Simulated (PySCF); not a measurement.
C2H2O4, SMILES O=C(O)C(=O)O. Heavy atoms are numbered as in [OH:1][C:2](=[O:3])[C:4]([OH:5])=[O:6]. Hydrogens are named by the atom that carries them.

Geometry: ωB97X-D3(BJ)/def2-SVP. The values are those of a single conformer.

These are r2SCAN/def2-TZVP in PySCF values and carry that method's errors.

ESP charges are fitted to the potential on shells at 1.4 to 2.0 van der Waals radii. Atomic charges (e), one atom of each kind:

```tsv
atom	Löwdin	IAO	meta-Löwdin	ESP fit
O1 (OH)	0.15	-0.45	-0.42	-0.53
C2	-0.49	0.49	0.47	0.56
O3	0.14	-0.42	-0.41	-0.47
H on O1	0.21	0.39	0.37	0.43
```

Q: Give the Mayer and Wiberg (Löwdin basis) orders of the bonds. (An estimate is asked for; the answer gives what the named calculation found.)

A: 
```
bond   Mayer  Wiberg
-----  -----  ------
O1–C2   1.25    1.83
C2–O3   2.04    2.71
C2–C4   0.91    1.04
C4–O5   1.25    1.83
C4–O6   2.04    2.71
```
